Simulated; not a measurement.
The same carbene extrusion along the group F, Cl, Br.

Gas-phase electronic energies from the program, PBE0-D4/def2-TZVP geometries. CBS: MP2 limit from def2 TZ/QZ plus the TZ coupled-cluster correction, frozen cores. This one scheme is used for every species. Functionals use def2-TZVPP. Triplets are unrestricted, without spin–orbit coupling. For Br outer-core shells are correlated without core-valence functions, which leaves a few kJ/mol of doubt a bond. Scalar relativity is left out up to krypton. One conformer a species, not always the lowest.

```
                                             reaction  ωB97X-V (kJ/mol)  B2PLYP (kJ/mol)  HF/CBS(def2) (kJ/mol)  r2SCAN-D4 (kJ/mol)  CCSD(T)/CBS(def2) (kJ/mol)
  `CO[Si](C)(O)F` → `[CH2]` (triplet) + `CO[SiH](O)F`               500              478                    337                 471                         489
`CO[Si](C)(O)Cl` → `[CH2]` (triplet) + `CO[SiH](O)Cl`               501              479                    337                 472                         491
`CO[Si](C)(O)Br` → `[CH2]` (triplet) + `CO[SiH](O)Br`               502              480                    337                 472                         492
```

Largest T1 diagnostic: 0.011, for `CO[SiH](O)F`.

Wall-clock times of runs on species here (3 to 13 atoms): PBE0-D4/def2-TZVPP single point (7 runs), 0.5 to 5.5 s each on 2 to 4 threads, plus one NVIDIA H100 GPU for 3 of the runs; PBE0-D4/def2-TZVP vibrational analysis (2 runs), 1.9 s to 1.8 min each on 2 to 4 threads. The processor was AMD EPYC 7R13 (where recorded). Some hosts and some GPUs were shared with other jobs. The program was a development build.
